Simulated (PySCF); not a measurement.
C2H4Cl2Si (SMILES C=C[SiH](Cl)Cl), singlet, geometry from GFN2-xTB; PBE0/6-31G, IEF-PCM(tetrahydrofuran) (PySCF).

Here is a job for PySCF.
```python
from pyscf import gto, scf, dft, solvent

mol = gto.M(
    atom='''
Si   -0.01418085   -0.04320553    0.41311478
Cl    1.16176999    1.57015783    0.09523884
Cl    0.92416651   -1.68946590   -0.29227888
C    -1.62651142    0.18851646   -0.53189383
C    -2.83664527    0.17108340    0.00584376
H    -0.21810877   -0.19902613    1.84583613
H    -1.54643030    0.34735220   -1.60232016
H    -2.98873899    0.01896785    1.06166775
H    -3.73017032    0.30822157   -0.58280978
''',
    basis='6-31g',
    verbose=4,
)

mf = dft.RKS(mol)
mf.xc = 'pbe0'
mf = mf.PCM()
mf.with_solvent.method = 'IEF-PCM'
mf.with_solvent.eps = 7.4257
mf.with_solvent.vdw_scale = 1.0
mf.kernel()
```

Question: Write the output that PySCF gives for this input, abridged.

Answer: 
```
PySCF version 2.14.0

[INPUT] verbose = 4
[INPUT] num. atoms = 9
[INPUT] num. electrons = 64
[INPUT] charge = 0
[INPUT] spin (= nelec alpha-beta = 2S) = 0
[INPUT] symmetry False subgroup None
[INPUT] Mole.unit = angstrom
[INPUT] Symbol           X                Y                Z      unit          X                Y                Z       unit  Magmom
[...]
nuclear repulsion = 332.189673984902
number of shells = 39
number of NR pGTOs = 198
number of NR cGTOs = 65
basis = 6-31g
ecp = {}

******** <class 'pyscf.solvent._attach_solvent.PCMRKS'> ********
method = PCMRKS
initial guess = minao
damping factor = 0
level_shift factor = 0
DIIS = <class 'pyscf.scf.diis.CDIIS'>
diis_start_cycle = 1
diis_space = 8
diis_damp = 0
SCF conv_tol = 1e-09
SCF conv_tol_grad = None
SCF max_cycles = 50
direct_scf = True
direct_scf_tol = 1e-13
XC library pyscf.dft.libxc version 7.1.2
    S. Lehtola, C. Steigemann, M. J. T. Oliveira, and M. A. L. Marques,  SoftwareX 7, 1–5 (2018)
XC functionals = pbe0
    C. Adamo and V. Barone,  J. Chem. Phys. 110, 6158 (1999)
    M. Ernzerhof and G. E. Scuseria,  J. Chem. Phys. 110, 5029 (1999)
radial grids:
    Treutler-Ahlrichs [JCP 102, 346 (1995); DOI:10.1063/1.469408] (M4) radial grids

becke partition: Becke, JCP 88, 2547 (1988); DOI:10.1063/1.454033
pruning grids: <function nwchem_prune>
grids dens level: 3
symmetrized grids: False
atomic radii adjust function: <function treutler_atomic_radii_adjust>
small_rho_cutoff = 0
******** <class 'pyscf.solvent.pcm.PCM'> (In testing) ********

WARN: PCM is an experimental feature. It is still in testing.
Features and APIs may be changed in the future.

lebedev_order = 29 (302 grids per sphere)
eps = 7.4257
frozen = False
Set gradient conv threshold to 3.16228e-05
Initial guess from minao.
tot grids = 124408
PCM E_diel = -0.00140612964202262
Solvent Energy = -0.00140612964202262
init E= -1288.46101760269
[...]
PCM E_diel = -0.0189749273972368
Solvent Energy = -0.0189749273972368
cycle= 1 E= -1287.85932597867  delta_E= 0.602  |g|= 0.38  |ddm|= 2.86
[...]
PCM E_diel = -0.0079096504088177
Solvent Energy = -0.0079096504088177
cycle= 2 E= -1287.87238992869  delta_E= -0.0131  |g|= 0.344  |ddm|= 1.14
[...]
PCM E_diel = -0.0118677810661872
Solvent Energy = -0.0118677810661872
cycle= 3 E= -1287.91096453812  delta_E= -0.0386  |g|= 0.0133  |ddm|= 0.521
[...]
PCM E_diel = -0.0120385060267455
Solvent Energy = -0.0120385060267455
cycle= 4 E= -1287.9109965711  delta_E= -3.2e-05  |g|= 0.00911  |ddm|= 0.026
[...]
PCM E_diel = -0.0119835362560629
Solvent Energy = -0.0119835362560629
cycle= 5 E= -1287.9110184355  delta_E= -2.19e-05  |g|= 0.00258  |ddm|= 0.0104
[...]
PCM E_diel = -0.0119808049421752
Solvent Energy = -0.0119808049421752
cycle= 6 E= -1287.91102027108  delta_E= -1.84e-06  |g|= 0.000669  |ddm|= 0.00328
[...]
PCM E_diel = -0.0119852159092926
Solvent Energy = -0.0119852159092926
cycle= 7 E= -1287.9110203919  delta_E= -1.21e-07  |g|= 0.000119  |ddm|= 0.000866
[...]
PCM E_diel = -0.0119847394236298
Solvent Energy = -0.0119847394236298
cycle= 8 E= -1287.91102039643  delta_E= -4.53e-09  |g|= 7.66e-06  |ddm|= 0.000201
[...]
PCM E_diel = -0.0119847937837941
Solvent Energy = -0.0119847937837941
cycle= 9 E= -1287.91102039645  delta_E= -1.91e-11  |g|= 9.64e-07  |ddm|= 2.05e-05
[...]
PCM E_diel = -0.0119848172425059
Solvent Energy = -0.0119848172425059
Extra cycle  E= -1287.91102039644  delta_E= 3.64e-12  |g|= 8.58e-07  |ddm|= 2.79e-06
converged SCF energy = -1287.91102039644
```
